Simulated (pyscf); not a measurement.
**Concerted two-bond exchange: H₃Ge–AsH₂ → H₃Ge–AsH₂**

Gas phase, singlet surface, charge 0. Bonds broken: As1–H5, Ge2–H3. Bonds formed: As1–H3, Ge2–H5. Optimised with ωB97X-D3(BJ)/def2-SVP in PySCF. Correlated levels are frozen-core, on RHF or UHF. ΔMP2 is the change of the MP2 total energy from the triple- to the quadruple-zeta basis.

Transition state (Å):

```xyz
7

As     0.1856     1.7327    -0.3725
Ge    -0.3364    -1.0722     0.2644
H      0.9834    -0.2642     0.2767
H     -1.1953     1.8485    -1.0169
H     -1.3937    -0.1852    -0.4120
H     -0.7560    -1.4131     1.6922
H     -0.0947    -2.3080    -0.6050
```

One imaginary mode, 607i cm⁻¹; descent along it reached the two sides named.

```csv
bond,change,reactant side (Å),saddle,product side
As1–H5,breaks,1.520,2.485,3.2
Ge2–H3,breaks,1.537,1.548,2.9
As1–H3,forms,3.2,2.246,1.520
Ge2–H5,forms,2.9,1.537,1.537
```

Electronic energies relative to the reactant's lowest minimum found (eV):

```csv
level,barrier,reaction energy,reverse barrier
ωB97X-D3(BJ)/def2-TZVP,3.13,0.00,3.13
PBE/def2-TZVP,3.00,0.00,3.00
r²SCAN/def2-TZVP,3.16,0.00,3.16
B3LYP-D3(BJ)/def2-TZVP,2.97,0.00,2.97
PBE0-D3(BJ)/def2-TZVP,3.10,0.00,3.10
M06-2X/def2-TZVP,2.93,0.00,2.93
ωB97M-D3(BJ)/def2-TZVP,2.94,0.00,2.94
HF/def2-TZVP,3.00,0.00,3.00
MP2/def2-QZVPP,3.14,0.00,3.14
CCSD/def2-TZVPP,3.06,0.00,3.06
CCSD(T)/def2-TZVPP,3.06,0.00,3.06
CCSD(T)/def2-TZVPP + ΔMP2(QZVPP),2.98,0.00,2.98
```

With CCSD(T)/def2-TZVPP + ΔMP2(QZVPP) energies and thermal terms (ideal gas, 1 atm, RRHO with modes under 100 cm⁻¹ raised to 100, one conformer, R ln 2 for chiral ones without a mode under 150 cm⁻¹), in eV:

```tsv
T (K)	ΔH‡	ΔG‡	ΔH	ΔG
298	2.92	2.89	0.00	0.00
600	2.91	2.86	0.00	0.00
900	2.89	2.83	0.00	0.00
1200	2.87	2.82	0.00	0.00
```

The same reactants have a lower exit, to AsH₃ + GeH₂ [singlet] (barrier +2.23 eV at ωB97M-D3(BJ)/def2-TZVP, against +2.94 eV here). This is the saddle that the search found; another between the same sides may lie lower. The saddle was optimised as a closed shell, and that solution is unstable to symmetry breaking (the reactant's is stable): a broken-symmetry state lies lower there, so treat the saddle's geometry and all barriers with care. The CCSD(T) − MP2 part came from the unnamed code, without density fitting, on the same reference. The frozen core leaves the outer d or s,p core shells of the metals and heavy elements correlated in the MP2 and CC values, and def2-TZVPP describes them poorly, which can shift differences by a few kcal/mol. Elements up to Kr have no core potential and no relativistic terms here.
